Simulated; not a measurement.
All-electron atom: Ne3+ in [He] 2s2 2p3.

Method: Dirac Kohn-Sham, PBE, spin-unpolarised, spherical densities, point nucleus; open shells fill j = l - 1/2 first; computed with a radial shooting solver on a logarithmic mesh with Libxc functionals.

Energy parts (hartree):
total: -124.12514
kinetic: 124.23250
electron-nucleus: -281.38978
Hartree: 43.36807
exchange-correlation: -10.33593

Orbitals (lengths in bohr, moments of r in powers of bohr; <r^-3> diverges for s and p1/2):
orbital  occ.  eigenvalue (hartree)     <r>  <r^-3>     <r^4>
1s1/2       2             -33.60579  0.1577       -  0.002931
2s1/2       2              -3.79710  0.7954       -     1.019
2p1/2       2              -2.96303  0.7537       -     1.064
2p3/2       1              -2.95735  0.7551   16.41     1.071
3s1/2       0              -1.03288   2.334       -     58.44

The highest occupied level is 2p3/2 at -80.474 eV. The density falls to 0.001 e/bohr^3 at r = 2.18 bohr.

Timing: the run behind this took 0.06 s (wall time) on one thread (processor not recorded).
